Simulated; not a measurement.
A geometry optimisation was started from the structure below. H4OSi3, drawn as O=[Si]1[SiH2][SiH2]1; pre-relaxed with PBE0/def2-TZVP. The geometry shown is the pre-relaxed one.

```xyz
8

O     -0.7409     2.9703     0.1293
Si    -1.0548    -0.7363     0.0127
Si     1.2761    -0.1515    -0.0512
Si    -0.3734     1.4950     0.0630
H     -1.5737    -1.3966     1.2407
H     -1.6599    -1.3160    -1.2167
H      2.0188    -0.3923    -1.3176
H      2.1078    -0.4726     1.1398
```
Charge 0, spin multiplicity 1.

Problem. What does the optimisation end at, by frozen-core MP2/def2-TZVP, restricted as run?

Solution. After 4 energy evaluations the energy has fallen by 1.13 kJ/mol and the intended bonds are there. The end point (C2v): first-order saddle, 216i cm⁻¹. The lowest imaginary mode moves mainly H7, H8, H5, H6. The symmetry of the start probably held the run here.
Pushed off the saddle, the structure relaxes by a further 5.69 kJ/mol and now the bonds are those of the previous point (now against before: Si–Si 2.34/2.35 against 2.34/2.42 Å; sorted bond angles differing by up to 22°; H–Si–Si–Si torsions 88/104/119° against 106/111°). The end point (C2): minimum.

Final geometry:
Bonds (Å): O1–Si4 1.535, Si2–Si3 2.353, Si2–Si4 2.343, Si2–H5 1.487, Si2–H6 1.480, Si3–Si4 2.343, Si3–H7 1.487, Si3–H8 1.480; angles (°): Si3–Si2–Si4 59.9, Si3–Si2–H5 105.4, Si3–Si2–H6 131.0, Si4–Si2–H5 96.0, Si4–Si2–H6 141.6, H5–Si2–H6 111.4, Si2–Si3–Si4 59.9, Si2–Si3–H7 105.3, Si2–Si3–H8 131.0, Si4–Si3–H7 96.0, Si4–Si3–H8 141.6, H7–Si3–H8 111.4, O1–Si4–Si2 149.9, O1–Si4–Si3 149.9, Si2–Si4–Si3 60.3.

Another start of this set ends 102.0 kJ/mol lower at this level (bonds 4 H–Si, 2 O–Si, 2 Si–Si; C1). Bonds are judged by distance (1.2 times the sum of covalent radii, 1.32 for bridging hydrogen, 1.5 where pieces are held stiffly; atoms across a flat four-ring of two O, N, S or halogen bridges, and doubly bridged s-block atoms, are not joined).
